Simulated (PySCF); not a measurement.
2,6-lutidine, C₇H₉N.
Z-matrix (Å and degrees, PBE0-D3(BJ)/def2-SVP geometry), rows numbered from 1:
```
C 
C   1  1.5009
C   2  1.4003  1  121.00
C   3  1.3903  2  118.72  1   179.96
C   4  1.3904  3  119.00  2     0.03
C   5  1.4002  4  118.76  3    -0.02
C   6  1.5009  5  121.09  4  -179.94
N   6  1.3347  5  121.82  4     0.01
H   1  1.1015  2  111.25  3    59.13
H   1  1.1016  2  111.21  3   -60.32
H   1  1.0968  2  109.35  3   179.45
H   3  1.0924  2  120.29  1    -0.06
H   4  1.0932  3  120.49  2   179.98
H   5  1.0925  4  120.97  3   179.95
H   7  1.0969  6  109.34  5  -178.82
H   7  1.1013  6  111.26  5   -58.44
H   7  1.1016  6  111.19  5    61.01
```

The calculation used TDDFT wB97X-D/def2-SVPD, vertical, gas phase, core orbitals frozen in the response in PySCF 2.14.0, density-fitted response routines.

Frontier orbitals with the atoms that hold most of them (Löwdin shares over 4%, at most four atoms; ? is withheld):

| orbital | ε (eV) | atoms |
| --- | --- | --- |
| LUMO+2 | 2.41 | C4 13%, C1 10%, C7 10%, C3 10% |
| LUMO+1 | 1.33 | C6 17%, C2 17%, C3 16%, C5 16% |
| LUMO | 1.19 | ? |
| HOMO | -8.79 | C5 20%, C3 20%, C2 16%, C6 16% |
| HOMO-1 | -9.13 | ? |
| HOMO-2 | -9.95 | N8 27%, C4 26%, C3 12%, C5 12% |
| HOMO-3 | -11.98 | C1 12%, C7 12%, C2 11%, C6 11% |

Q: Which atoms hold the LUMO, and with what shares?

A: C4 (bonded to 2 C and H) 26%; N8 (bonded to 2 C) 21%; C5 (bonded to 2 C and H) 11%; C3 (bonded to 2 C and H) 11%. By element: carbon 47% or more, nitrogen 21%.

Q: Give the leading atoms of the HOMO-1.

A: N8 (bonded to 2 C) 58%; C2 (bonded to 2 C and N) 10%; C6 (bonded to 2 C and N) 10%; C3 (bonded to 2 C and H) 5%. By element: nitrogen 58%, carbon 24% or more.

Q: How does S1 compare with the orbital gap of 9.97 eV?

A: S1 is at 5.18 eV (f = 0.0035), 4.80 eV below the gap, made of HOMO-1→LUMO (98%). Its leading pair isn't HOMO and LUMO; the energies of that pair differ by 10.32 eV. 

Q: One configuration dominates each of S1, S2, S3, S4 and S6. Which, and how do the shares of the two leading atoms of either orbital change from the occupied to the empty one?

A: 
- S1 (5.18 eV, f 0.0035), HOMO-1→LUMO (98%): N8 58% → 21%, C2 10% → at most 11%, C4 at most 6% → 26%
- S2 (5.32 eV, f 0.0000), HOMO-1→LUMO+1 (99%): N8 58% → at most 16%, C2 10% → 17%, C6 10% → 17%
- S3 (5.42 eV, f 0.068), HOMO→LUMO (79%): C5 20% → 11%, C3 20% → 11%, C4 at most 17% → 26%, N8 at most 17% → 21%
- S4 (6.09 eV, f 0.098), HOMO→LUMO+1 (86%): C5 20% → 16%, C3 20% → 16%, C6 16% → 17%, C2 16% → 17%
- S6 (7.28 eV, f 0.637), HOMO-2→LUMO+1 (77%): N8 27% → at most 16%, C4 26% → at most 16%, C6 at most 13% → 17%, C2 at most 13% → 17%

Hardware: one thread of an AMD EPYC, no GPU, on a shared host. Cost: 99 s wall, 1.0 GiB resident at most.
